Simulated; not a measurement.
`O[BH][SnH2][F]` + `BCS` → `BCSBO` + `[F][SnH3]`  (cleavage of the B–Sn bond)

Isolated molecules relaxed with PBE0-D4/def2-TZVP; ΔE leaves out vibrations. CCSD(T)/CBS adds triple-zeta CCSD(T) − MP2 to the extrapolated MP2 energy (def2 sets, frozen cores). Functionals use def2-TZVPP. B3LYP here is the variant with VWN-RPA as its local correlation; programs differ in this. Elements past krypton have def2 core potentials. For Sn outer-core shells are correlated without core-valence functions, which leaves a few kJ/mol of doubt a bond. One conformer a species, not always the lowest. Close contacts that the SMILES don't draw, and that count in the energies: S···B 2.14 Å in `BCSBO`.

`O[BH][SnH2][F]`:

Cartesian coordinates in Å:
```
O 0.575 -0.094 1.788
B 0.031 0.840 1.006
Sn -0.327 0.002 -1.071
F 0.427 -1.710 -0.435
H 0.708 -0.939 1.319
H -0.193 1.930 1.440
H -1.878 -0.429 -1.637
H 0.657 0.400 -2.409
```

`BCS`:

Cartesian coordinates in Å:
```
B 0.883 0.499 -0.246
C -0.620 0.220 0.002
S -1.160 -1.474 0.345
H 1.731 -0.320 -0.036
H 1.204 1.591 -0.619
H -1.214 0.611 -0.831
H -0.883 0.872 0.852
H 0.059 -2.001 0.532
```

`BCSBO`:

Z-matrix (Å, degrees):
```
B
S 1 2.144
C 1 1.549 2 57.4
H 1 1.194 2 107.0 3 114.8
H 1 1.199 2 109.2 3 -113.9
B 2 1.836 1 98.1 3 101.4
H 3 1.088 1 123.3 2 -106.9
H 3 1.087 1 119.5 2 102.4
O 6 1.340 2 125.1 1 -35.3
H 6 1.193 2 115.2 1 145.5
H 9 0.965 6 114.3 2 9.5
```

`[F][SnH3]`:

```xyz
5

F    -0.845   -1.528    0.438
Sn    0.059    0.107   -0.031
H     1.236    0.312    1.179
H    -1.158    1.294   -0.011
H     0.707   -0.185   -1.576
```

```json
{"level": "r2SCAN-D4", "ΔE (kJ/mol)": "-107.4"}
{"level": "PBE0-D4", "ΔE (kJ/mol)": "-105.7"}
{"level": "B3LYP-D4", "ΔE (kJ/mol)": "-92.1"}
{"level": "B2PLYP", "ΔE (kJ/mol)": "-94.6"}
{"level": "PBE", "ΔE (kJ/mol)": "-102.3"}
{"level": "HF/def2-TZVPP", "ΔE (kJ/mol)": "-76.7"}
{"level": "CCSD/def2-TZVPP", "ΔE (kJ/mol)": "-93.2"}
{"level": "CCSD(T)/def2-TZVPP", "ΔE (kJ/mol)": "-100.1"}
```

Problem. What does CCSD(T)/CBS give? (Best estimate.)

Solution. The program gave: -95.4 kJ/mol. The listed levels differ from it by -12.0, -10.3, 3.3, 0.8, -6.9, 18.7, 2.2, -4.7 kJ/mol.

Largest T1 diagnostic among the species: 0.015.

The D4 term adds −5.8 kJ/mol with B3LYP and −3.0 kJ/mol with PBE0; it sums over pairs of atoms, weighted by their polarisabilities, and B3LYP, whose exchange is more repulsive, gets the larger term. In def2-TZVPP, CCSD(T) changes the Hartree–Fock value by −23.3 kJ/mol (the triples alone add −6.9 kJ/mol) and MP2 changes it by −32.2 kJ/mol.

CCSD(T)/CBS has its own doubt, a few kJ/mol and more with outer-core shells, so smaller differences from it don't rank the levels.

Wall-clock times of runs on species here (5 to 11 atoms): PBE0-D4/def2-TZVPP single point (4 runs), 0.85 to 3 s each on 2 to 4 threads; B3LYP-D4/def2-TZVPP single point (4 runs), 1.2 to 4.3 s each on 2 to 4 threads; r2SCAN-D4/def2-TZVPP single point (4 runs), 1.6 to 4.2 s each on 2 to 4 threads; PBE0-D4/def2-TZVP relaxation (4 runs), 4.6 to 80 s each on 2 to 4 threads; CCSD(T)/def2-TZVPP single point (4 runs), 7.5 s to 2.1 min each on 2 to 4 threads; PBE0-D4/def2-TZVP vibrational analysis (3 runs), 22 s to 1.9 min each on 2 threads. They ran on various AMD EPYC and Arm Neoverse processors (where recorded). Some hosts were shared with other jobs. The program was a development build.
